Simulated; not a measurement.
The numbers below are computed, except where a source is named.
Species: As7+. Configuration: [Ne] 3s2 3p4 3d8 4s2 (not the ground configuration).

Code: a radial shooting solver on a logarithmic mesh with Libxc functionals. Model: non-relativistic Kohn-Sham, PW91, spin-polarised, spherical densities, point nucleus; open shells are filled with parallel spins first.

Energy parts (eV):
| part | energy |
|---|---|
| total | -60079.977 |
| kinetic | 60048.410 |
| electron-nucleus | -139602.266 |
| Hartree | 21579.667 |
| exchange-correlation | -2105.788 |

Orbitals (lengths in bohr, moments of r in powers of bohr):
| orbital | occ. | eigenvalue (eV) | <r> |
|---|---|---|---|
| 1s up | 1 | -11723.28 | 0.04638 |
| 1s down | 1 | -11721.67 | 0.04637 |
| 2s up | 1 | -1622.812 | 0.2065 |
| 2s down | 1 | -1619.489 | 0.2063 |
| 2p up | 3 | -1471.066 | 0.1785 |
| 2p down | 3 | -1467.736 | 0.1784 |
| 3s up | 1 | -342.5174 | 0.5837 |
| 3s down | 1 | -334.9601 | 0.5867 |
| 3p up | 3 | -290.3883 | 0.5853 |
| 3p down | 1 | -282.8711 | 0.5893 |
| 3d up | 5 | -198.6097 | 0.5768 |
| 3d down | 3 | -191.4528 | 0.5833 |
| 4s up | 1 | -114.8052 | 1.394 |
| 4s down | 1 | -113.4468 | 1.409 |

The highest occupied level is 4s down at -113.45 eV. Virial ratio -V/T = 2.00053. Spin moment in Bohr magnetons: 4. The electron density at the nucleus is 2.481e+04 e/bohr^3. The density falls to 0.001 e/bohr^3 at r = 2.63 bohr. The spin density at the nucleus is 0.128 e/bohr^3 (1s -1.826, 2s -1.518, 3s 2.456, 4s 1.017), a Fermi contact field of 6.73 T. Summed over all electrons, <r^2> = 10.36 bohr^2, which gives a Langevin (diamagnetic) susceptibility term of -8.21 x 10^-6 cm^3/mol.

Run on one thread of a shared host, so times are rough (Intel(R) Xeon(R) Platinum 8375C CPU @ 2.90GHz): 0.14 s of CPU time, 0.15 s wall, 15 iterations on 2476 mesh points.
